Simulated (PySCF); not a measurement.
Order these species by their calculated properties.

Species are written as SMILES; each is one conformer at its optimised geometry, gas phase, non-relativistic unless stated. Electronic properties by PySCF.

The conformers computed, where there is a choice (atom-mapped SMILES and torsion angles):
- `[CH2:1]=[CH:2][Si@@H:3]([C:4]#[C:5][CH2:6][F:7])[O:8][CH3:9]`: C1–C2–Si3–C4 119°, C2–Si3–O8–C9 -173°
- `[CH3:1][Si@H:2]1[Si@@H:3]([Cl:4])[Si@@H:5]([CH2:6][Cl:7])[Si@@H:8]1[Cl:9]`: Si3–Si5–C6–Cl7 55°
- `[OH:1][SiH2:2][O:3][SiH2:4][O:5][SiH3:6]`: O1–Si2–O3–Si4 -165°, Si2–O3–Si4–O5 -1°, O3–Si4–O5–Si6 17°, H–O1–Si2–O3 -40°
- `[CH:1]#[C:2][Si@@H:3]1[C@H:4]([F:5])[C@@H:6]1[S:7][CH3:8]`: C4–C6–S7–C8 68°
- `[CH:1]#[C:2]/[CH:3]=[C:4](\[SiH2:5][F:6])[S:7][CH3:8]`: C3–C4–Si5–F6 -122°, C3–C4–S7–C8 162°

The conformers of `CC#C[Si@@]1(F)CCCO1` and `C#C[C@@H]1COC[C@H](F)[SiH2]1` aren't listed.

Question: Rank by static isotropic polarisability, lowest first (B3LYP/def2-SVPD at PBE0-D3(BJ)/def2-SVP geometries).
A. `C1=C[SiH2]C=C1`
B. `C=C[Si@@H](C#CCF)OC`
C. `CC#C[Si@@]1(F)CCCO1`
D. `C#C[C@@H]1COC[C@H](F)[SiH2]1`

Answer: A (71.2 au), C (97.2 au), D (100.0 au), B (105.5 au).

Question: Rank by HOMO energy, highest first (B3LYP/def2-SVPD at PBE0-D3(BJ)/def2-SVP geometries).
A. `C#C[C@@H]1COC[C@H](F)[SiH2]1`
B. `CC#C[Si@@]1(F)CCCO1`
C. `C=C[Si@@H](C#CCF)OC`
D. `C1=C[SiH2]C=C1`

Answer: D (-6.62 eV), A (-7.31 eV), B (-7.62 eV), C (-7.80 eV).

Question: Give the two extremes of that set in hartree.

Answer: `C=C[Si@@H](C#CCF)OC`: -0.287 Eh; `C1=C[SiH2]C=C1`: -0.243 Eh.

Question: Rank by smallest rotational constant, highest first (GFN2-xTB).
A. `S(C)/C([SiH2]F)=C/C#C`
B. `C#C[Si@@H]1[C@H](F)[C@@H]1SC`
C. `C[Si@H]1[Si@@H](Cl)[Si@@H](CCl)[Si@@H]1Cl`
D. `O[SiH2]O[SiH2]O[SiH3]`

Answer: B (0.888 GHz), D (0.767 GHz), A (0.709 GHz), C (0.364 GHz).

Question: Rank by lowest triplet excitation (Tamm–Dancoff), lowest first (TDA B3LYP/def2-SVPD at PBE0-D3(BJ)/def2-SVP geometries).
A. `CC#C[Si@@]1(F)CCCO1`
B. `C=C[Si@@H](C#CCF)OC`
C. `C#C[C@@H]1COC[C@H](F)[SiH2]1`
D. `C1=C[SiH2]C=C1`

Answer: D (2.68 eV), B (4.26 eV), A (4.86 eV), C (5.27 eV).

Question: By how much do the two ends of that ranking differ?

Answer: By 2.59 eV, between `C#C[C@@H]1COC[C@H](F)[SiH2]1` and `C1=C[SiH2]C=C1`.

Question: Rank by lowest singlet excitation, lowest first (TDDFT B3LYP/def2-SVPD at PBE0-D3(BJ)/def2-SVP geometries).
A. `C#C[C@@H]1COC[C@H](F)[SiH2]1`
B. `CC#C[Si@@]1(F)CCCO1`
C. `C=C[Si@@H](C#CCF)OC`
D. `C1=C[SiH2]C=C1`

Answer: D (4.34 eV), C (5.31 eV), B (5.86 eV), A (6.15 eV).

Question: Rank by vertical ionisation energy, lowest first (ΔSCF B3LYP/def2-SVPD at PBE0-D3(BJ)/def2-SVP geometries).
A. `C#C[C@@H]1COC[C@H](F)[SiH2]1`
B. `C=C[Si@@H](C#CCF)OC`
C. `C1[Si@@](C#CC)(F)OCC1`
D. `[SiH2]1C=CC=C1`

Answer: D (8.80 eV), A (9.31 eV), C (9.55 eV), B (9.70 eV).

Cost: 8 timed runs behind this (inputs of 11 to 18 atoms) needed 48 s to 6.9 min of wall time each (median 2 min), on one thread of various AMD EPYC, Arm Neoverse and Intel Xeon processors (where recorded). Some hosts were shared with other jobs.
